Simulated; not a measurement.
All-electron atom: Md I in [Xe] 4f14 5d10 5f13 6s1.75 6p6 7s2 7p0.25 (fractional occupations, a model configuration).

All-electron calculation, scalar-relativistic Kohn-Sham, PBE, spin-polarised, spherical densities, point nucleus; open shells are filled with parallel spins first (spin-orbit coupling, left out, can overturn this in heavy ions). Program: a radial shooting solver on a logarithmic mesh with Libxc functionals.

Energy parts (eV):
total: -970179.69
kinetic: 1199831.13
electron-nucleus: -2510674.26
Hartree: 355940.60
exchange-correlation: -15277.16

Orbitals (lengths in bohr, moments of r in powers of bohr):
[
 {"orbital": "1s up", "occ.": "1", "eigenvalue (eV)": "-146694.8", "<r>": "0.01176", "<1/r>": "148.2"},
 {"orbital": "1s down", "occ.": "1", "eigenvalue (eV)": "-146694.7", "<r>": "0.01176", "<1/r>": "148.2"},
 {"orbital": "2s up", "occ.": "1", "eigenvalue (eV)": "-28462.21", "<r>": "0.04938", "<1/r>": "34.91"},
 {"orbital": "2s down", "occ.": "1", "eigenvalue (eV)": "-28462.19", "<r>": "0.04938", "<1/r>": "34.91"},
 {"orbital": "2p up", "occ.": "3", "eigenvalue (eV)": "-22696.31", "<r>": "0.04751", "<1/r>": "27.27"},
 {"orbital": "2p down", "occ.": "3", "eigenvalue (eV)": "-22696.29", "<r>": "0.04751", "<1/r>": "27.27"},
 {"orbital": "3s up", "occ.": "1", "eigenvalue (eV)": "-7391.882", "<r>": "0.1278", "<1/r>": "12.70"},
 {"orbital": "3s down", "occ.": "1", "eigenvalue (eV)": "-7391.722", "<r>": "0.1278", "<1/r>": "12.70"},
 {"orbital": "3p up", "occ.": "3", "eigenvalue (eV)": "-5827.165", "<r>": "0.1346", "<1/r>": "10.60"},
 {"orbital": "3p down", "occ.": "3", "eigenvalue (eV)": "-5826.993", "<r>": "0.1346", "<1/r>": "10.60"},
 {"orbital": "3d up", "occ.": "5", "eigenvalue (eV)": "-4677.390", "<r>": "0.1231", "<1/r>": "9.712"},
 {"orbital": "3d down", "occ.": "5", "eigenvalue (eV)": "-4677.251", "<r>": "0.1231", "<1/r>": "9.712"},
 {"orbital": "4s up", "occ.": "1", "eigenvalue (eV)": "-1980.947", "<r>": "0.2743", "<1/r>": "5.563"},
 {"orbital": "4s down", "occ.": "1", "eigenvalue (eV)": "-1980.833", "<r>": "0.2743", "<1/r>": "5.563"},
 {"orbital": "4p up", "occ.": "3", "eigenvalue (eV)": "-1472.826", "<r>": "0.3003", "<1/r>": "4.740"},
 {"orbital": "4p down", "occ.": "3", "eigenvalue (eV)": "-1472.727", "<r>": "0.3003", "<1/r>": "4.740"},
 {"orbital": "4d up", "occ.": "5", "eigenvalue (eV)": "-1034.650", "<r>": "0.3102", "<1/r>": "4.272"},
 {"orbital": "4d down", "occ.": "5", "eigenvalue (eV)": "-1034.538", "<r>": "0.3102", "<1/r>": "4.272"},
 {"orbital": "4f up", "occ.": "7", "eigenvalue (eV)": "-594.3765", "<r>": "0.2995", "<1/r>": "3.933"},
 {"orbital": "4f down", "occ.": "7", "eigenvalue (eV)": "-594.2116", "<r>": "0.2995", "<1/r>": "3.933"},
 {"orbital": "5s up", "occ.": "1", "eigenvalue (eV)": "-457.3870", "<r>": "0.5553", "<1/r>": "2.578"},
 {"orbital": "5s down", "occ.": "1", "eigenvalue (eV)": "-456.9199", "<r>": "0.5551", "<1/r>": "2.579"},
 {"orbital": "5p up", "occ.": "3", "eigenvalue (eV)": "-294.3360", "<r>": "0.6323", "<1/r>": "2.175"},
 {"orbital": "5p down", "occ.": "3", "eigenvalue (eV)": "-293.7486", "<r>": "0.6320", "<1/r>": "2.177"},
 {"orbital": "5d up", "occ.": "5", "eigenvalue (eV)": "-143.7297", "<r>": "0.7295", "<1/r>": "1.828"},
 {"orbital": "5d down", "occ.": "5", "eigenvalue (eV)": "-143.0362", "<r>": "0.7292", "<1/r>": "1.829"},
 {"orbital": "5f up", "occ.": "7", "eigenvalue (eV)": "-7.5316", "<r>": "1.076", "<1/r>": "1.252"},
 {"orbital": "5f down", "occ.": "6", "eigenvalue (eV)": "-6.8174", "<r>": "1.083", "<1/r>": "1.248"},
 {"orbital": "6s up", "occ.": "1", "eigenvalue (eV)": "-64.1522", "<r>": "1.223", "<1/r>": "1.088"},
 {"orbital": "6s down", "occ.": "0.75", "eigenvalue (eV)": "-63.4279", "<r>": "1.226", "<1/r>": "1.086"},
 {"orbital": "6p up", "occ.": "3", "eigenvalue (eV)": "-27.0716", "<r>": "1.574", "<1/r>": "0.8213"},
 {"orbital": "6p down", "occ.": "3", "eigenvalue (eV)": "-26.5668", "<r>": "1.581", "<1/r>": "0.8173"},
 {"orbital": "6d up", "occ.": "0", "eigenvalue (eV)": "-1.1279", "<r>": "3.742", "<1/r>": "0.3682"},
 {"orbital": "6d down", "occ.": "0", "eigenvalue (eV)": "-0.9498", "<r>": "3.719", "<1/r>": "0.3670"},
 {"orbital": "7s up", "occ.": "1", "eigenvalue (eV)": "-4.7725", "<r>": "3.686", "<1/r>": "0.3386"},
 {"orbital": "7s down", "occ.": "1", "eigenvalue (eV)": "-4.6243", "<r>": "3.684", "<1/r>": "0.3389"},
 {"orbital": "7p up", "occ.": "0.25", "eigenvalue (eV)": "-1.2006", "<r>": "6.149", "<1/r>": "0.2024"},
 {"orbital": "7p down", "occ.": "0", "eigenvalue (eV)": "-1.0126", "<r>": "5.983", "<1/r>": "0.2067"}
]

The highest occupied level is 7p up at -1.201 eV. The density falls to 0.001 e/bohr^3 at r = 5.04 bohr. Spin moment in Bohr magnetons: 1.5.

Time and hardware: the run behind this needed 0.68 s on one thread (processor not recorded).
